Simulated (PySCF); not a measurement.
# Computed properties of Ga(H)2(Me)(OH2) (CH₇GaO), SMILES O.[GaH2][CH3] (of its parts, which are bonded in the computed structure), neutral, multiplicity 1

Ga(H)2(Me)(OH2) (CH7GaO), SMILES O.[CH3][GaH2] (of its parts, which are bonded in the computed structure), neutral, multiplicity 1. Coordinates come from a ωB97X-D3(BJ)/def2-SVP optimisation. The values are those of a single conformer. All values are computed for the isolated molecule unless a solvent is named; none is compared with measurement here.

**Structure.** The optimised structure has Cs symmetry. All 24 harmonic modes at ωB97X-D3(BJ)/def2-SVP (PySCF) are real, so it is a minimum.

**Vibrations.** The strongest infrared lines (harmonic, unscaled, degenerate partners summed) lie at 1910 cm⁻¹ (378 km/mol, H 98 %), 430 cm⁻¹ (308 km/mol, H 88 %, O 11 %), 781 cm⁻¹ (188 km/mol, H 95 %). The softest mode is at 75 cm⁻¹ and the zero-point energy is 46.7 kcal/mol.

**Electronic structure.** HF/def2-TZVPD (PySCF) places the frontier levels at -10.27 and 1.07 eV, a gap of 11.34 eV, and gives a dipole moment of 3.61 D and a mean polarisability of 50.6 bohr³. PBE/def2-TZVPD (PySCF) at the same geometry gives -6.13 and -1.62 eV, so its gap is 6.83 eV narrower. An orbital gap is neither the optical nor the fundamental gap.

**Excitations.** TDA-PBE0/def2-SVPD (PySCF) has S1 at 5.59 eV (222 nm, f = 0.011, weak); the most intense of the 10 singlets computed lies at 7.80 eV (f = 0.21). T1 (TDA) is at 5.39 eV, 0.20 eV under S1. TDA-PBE/def2-SVPD (PySCF) puts S1 at 4.68 eV. No vertical singlet excitation falls in the visible range (under 3.1 eV).

**NMR.** GIAO shifts at PBE0/pcSseg-1 (PySCF) (non-relativistic, atoms alike by connectivity averaged): ¹³C at -4.0 ppm against TMS; ¹H from 0.2 to 5.2 ppm against TMS.
